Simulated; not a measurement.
## Ligand exchange: SnH3Cl + C3H10BN → SnH3(NH2) + C3H8BCl

Species: SnH3Cl `[Cl][SnH3]`, singlet; C3H10BN `CC(C)BN`, singlet; SnH3(NH2), singlet; C3H8BCl `CC(C)BCl`, singlet. The partners trade Cl for NH2: Sn–Cl and B–NH2 bonds give way to Sn–NH2 and B–Cl.

Shapes, held fixed at every level: PBE0-D4/def2-TZVP. Flexible molecules stand in one conformer, not always the lowest. Programs: an electronic-structure code. The zero-point and thermal change to 298 K, harmonic and unscaled (PBE0-D4/def2-TZVP), is -6.3 kJ/mol.

Problem. Estimate ΔH(298 K) of this reaction.

Solution. The highest level, CCSD(T)/def2-TZVPP, gives ΔH(298 K) = +127.1 kJ/mol; the levels span +127.1 to +140.1. The column of differences is taken from that level and isn't an error. No measured value is set beside it here. For atoms past krypton def2 sets carry core potentials with scalar relativity. Correlated rows may include outer-core shells of Sn, which these sets cover unevenly. Core time is wall time times threads, on shared x86 and Arm servers, and rough.

| level | kind | ΔH(298 K) (kJ/mol) | less CCSD(T)/def2-TZVPP | core time (sum over the molecules) |
| --- | --- | --- | --- | --- |
| SPW92/def2-TZVPP | LDA | +136.4 | +9.3 | 15 s |
| PBE0-D4/def2-TZVPP | global hybrid | +135.9 | +8.8 | 31 s |
| r2SCAN0-D4/def2-TZVPP | global hybrid | +137.7 | +10.6 | 50 s |
| wB97M-V/def2-TZVPP | range-separated hybrid | +135.3 | +8.2 | 2.4 min |
| MP2/def2-SVP | perturbation theory | +136.8 | +9.7 | – |
| CCSD/def2-SVP | coupled cluster or CI | +140.1 | +13.0 | – |
| CCSD(T)/def2-TZVPP | coupled cluster or CI | +127.1 | 0.0 | 45 min |

Run times: 28 timed runs behind this (inputs of 5 to 15 atoms) needed 0.55 s to 14 min of wall time each (median 5.5 s), on 2 to 4 threads of Arm Neoverse V1 (where recorded). Of these: PBE0-D4/def2-TZVPP single point (4 runs), 1.1 to 3.3 s each; PBE0-D4/def2-TZVP vibrational analysis (4 runs), 15 s to 3.7 min each. Each time covers all that its run computed. Some hosts were shared, so the times are rough. The program was a development build.
